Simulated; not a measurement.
The same group exchange along the group B, Al, Ga, In.

Gas-phase electronic energies from the program, PBE0-D4/def2-TZVP geometries. CBS: MP2 limit from def2 TZ/QZ plus the TZ coupled-cluster correction, frozen cores. This one scheme is used for every species. DFT in def2-TZVPP. Elements past krypton have def2 core potentials. For Ga, In outer-core shells are correlated without core-valence functions, which leaves a few kJ/mol of doubt a bond. Scalar relativity is left out up to krypton. One conformer a species, not always the lowest.

```csv
reaction,PBE0-D4 (kJ/mol)
`FBS` + `CSCO` → `BF` + `CSC(O)S`,143
`[F][AlH][SH]` + `CSCO` → `[F][AlH2]` + `CSC(O)S`,174
`[F][GaH][SH]` + `CSCO` → `[F][GaH2]` + `CSC(O)S`,153
`[F][InH][SH]` + `CSCO` → `[F][InH2]` + `CSC(O)S`,148
```

**Question.** Give the CCSD(T)/CBS values in the same order. (An estimate is asked.)

**Answer.** The program gave: 136, 174, 153, 151 kJ/mol.

Largest T1 diagnostic: 0.016, for `[F][InH2]`.

Wall times of runs on species here: PBE0-D4/def2-TZVP vibrational analysis (9 runs), 2.1 s to 2 min each. They ran on 2 to 4 threads of various AMD EPYC and Arm Neoverse processors (where recorded). Some shared hosts; development build.
